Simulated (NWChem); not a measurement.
Species: CH$_{7}$BO; SMILES of its parts BC.O

```xyz
10

B      0.7176     0.1568     0.0251
H      1.3983    -0.0621    -0.9468
H      1.2765    -0.0221     1.0862
C     -0.3093     1.3740    -0.0523
H     -1.0166     1.4233     0.7903
H     -0.8935     1.3965    -0.9817
H      0.2624     2.3128    -0.0173
O     -0.3247    -1.2872    -0.0369
H     -0.8770    -1.2636     0.7642
H      0.2743    -2.0462     0.0703
```
Atoms are numbered in this order, from 1.

Level: B3LYP/6-31G* (spherical d) (NWChem), optimised geometry, unscaled harmonic frequencies. 

Task: List the harmonic frequencies with IR intensities, and the thermochemistry.

Result: 
```json
[
 {"frequency (cm⁻¹)": "127", "IR intensity (km/mol)": "69.2"},
 {"frequency (cm⁻¹)": "203", "IR intensity (km/mol)": "2.8"},
 {"frequency (cm⁻¹)": "267", "IR intensity (km/mol)": "15.7"},
 {"frequency (cm⁻¹)": "377", "IR intensity (km/mol)": "67.6"},
 {"frequency (cm⁻¹)": "611", "IR intensity (km/mol)": "168.7"},
 {"frequency (cm⁻¹)": "665", "IR intensity (km/mol)": "39.2"},
 {"frequency (cm⁻¹)": "672", "IR intensity (km/mol)": "0.4"},
 {"frequency (cm⁻¹)": "811", "IR intensity (km/mol)": "24.9"},
 {"frequency (cm⁻¹)": "942", "IR intensity (km/mol)": "51.2"},
 {"frequency (cm⁻¹)": "987", "IR intensity (km/mol)": "6.8"},
 {"frequency (cm⁻¹)": "1075", "IR intensity (km/mol)": "11.1"},
 {"frequency (cm⁻¹)": "1160", "IR intensity (km/mol)": "144.4"},
 {"frequency (cm⁻¹)": "1248", "IR intensity (km/mol)": "43.6"},
 {"frequency (cm⁻¹)": "1375", "IR intensity (km/mol)": "28.6"},
 {"frequency (cm⁻¹)": "1508", "IR intensity (km/mol)": "1.7"},
 {"frequency (cm⁻¹)": "1516", "IR intensity (km/mol)": "0.6"},
 {"frequency (cm⁻¹)": "1682", "IR intensity (km/mol)": "102.3"},
 {"frequency (cm⁻¹)": "2498", "IR intensity (km/mol)": "179.1"},
 {"frequency (cm⁻¹)": "2564", "IR intensity (km/mol)": "207.1"},
 {"frequency (cm⁻¹)": "3008", "IR intensity (km/mol)": "27.1"},
 {"frequency (cm⁻¹)": "3062", "IR intensity (km/mol)": "43.9"},
 {"frequency (cm⁻¹)": "3086", "IR intensity (km/mol)": "41.3"},
 {"frequency (cm⁻¹)": "3686", "IR intensity (km/mol)": "43.0"},
 {"frequency (cm⁻¹)": "3797", "IR intensity (km/mol)": "97.6"}
]
```

| Item | Value |
|---|---|
| zero-point energy | 52.8 kcal/mol |
| thermal correction to the enthalpy at 298.15 K (with zero-point energy) | 56.8 kcal/mol |
| heat capacity Cv | 18.2 cal/(mol K) |
| entropy at 298.15 K and 1 atm (symmetry number 1) | 70.0 cal/(mol K) |
| dipole moment | 4.00 D |

Rigid rotor and harmonic oscillator.
